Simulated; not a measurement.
H5AlNSi, SMILES `[NH2][Al-][SiH3]` (excited triplet) (charge -1, multiplicity 3). This triplet is an excited state, 1.15 eV above the relaxed singlet at the level frozen-core CCSD(T)/aug-cc-pVDZ.

Cartesian coordinates (Å):
```xyz
8

N     -2.1375    -0.2352     0.2823
Al    -0.4849    -1.0762     0.2530
Si     1.5739     0.2498     0.0845
H     -2.7630    -0.3525    -0.5026
H     -2.6869    -0.2618     1.1299
H      1.9156     1.2409     1.1808
H      2.7675    -0.6702     0.0862
H      1.8152     1.1052    -1.1448
```
Charge -1, spin multiplicity 3.

Give the natural occupations of the active orbitals, the CASSCF energy and the corrected energy for frozen-core SC-NEVPT2@CASSCF(6e,6o)/aug-cc-pVTZ // PBE0-D3(BJ)/def2-TZVPD.


```
Property                                         Result
-------------------  ----------------------------------
natural occupations  1.98, 1.98, 1.00, 1.00, 0.02, 0.02
CASSCF energy                              -588.2914 Ha
corrected energy                           -588.6656 Ha
```
